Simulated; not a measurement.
One elementary step

Start structure (CH₃BClFO, closed shell), relaxed at PBE0-D4/def2-TZVP:

B1  (0.378, -1.201, 0.242)
Cl2  (1.441, -2.323, 1.070)
O3  (0.524, 0.110, 0.449)
C4  (-0.297, 1.081, -0.182)
H5  (-1.037, 0.622, -0.839)
F6  (-0.547, -1.694, -0.571)
H7  (0.343, 1.748, -0.761)
H8  (-0.805, 1.658, 0.592)
(Å)

The step: CH₃BClFO ([CH3][O][B]([F])[Cl]) → CH₂BFO ([F][B]1[CH2][O]1) + HCl; bonds formed: B1–C4, Cl2–H5; bonds broken: B1–Cl2, C4–H5. Program: an electronic-structure code. Basis: def2-TZVPP and def2-QZVPP. Cores are frozen in the correlated methods. Extrapolation: Hartree–Fock as exp(−7.88 √X), correlation as X^−2.97. Energies below are by CCSD(T) at an estimated basis limit (MP2 extrapolated from triple and quadruple zeta, plus CCSD(T) − MP2 in triple zeta).

Question: What are the electronic barrier and the energy of the step, from the start structure to the end structure? (An estimate is asked for; the value comes from the calculation.)

Answer: The calculation gives: Barrier 351.4 kJ/mol; step energy 259.5 kJ/mol (uphill); reverse barrier, their difference, 91.8 kJ/mol. Barrier and step energy count from the start structure, the reverse barrier from the end structure.

The saddle point: One imaginary mode of 860i cm⁻¹.
```json
{"pair": "B1–C4", "start (Å)": "2.42", "saddle (Å)": "1.59", "end (Å)": "1.50"}
{"pair": "Cl2–H5", "start (Å)": "4.30", "saddle (Å)": "1.46", "end (Å)": "1.28"}
{"pair": "B1–Cl2", "start (Å)": "1.75", "saddle (Å)": "2.23", "end (Å)": "3.34"}
{"pair": "C4–H5", "start (Å)": "1.09", "saddle (Å)": "1.65", "end (Å)": "4.11"}
```

Zero-point energy (harmonic, PBE0-D4): ZPE is 134.5 kJ/mol at the start and 116.6 kJ/mol at the saddle, so the barrier goes from 351.4 to 333.4 kJ/mol.

The T1 diagnostic stays at or below 0.014.

Labels in which every atom is bracketed show which atoms are joined, not bond orders.

For scale, one of the runs: CCSD(T)/def2-TZVPP, 208 basis functions, launched by `dft run in.yaml --threads 4 --pin off --events-out ev --progress --plain --max-ram 9574MiB`. Hardware: 4 CPU threads of an Intel Xeon, shared host. Wall time 86 s; peak host memory 3 GiB.
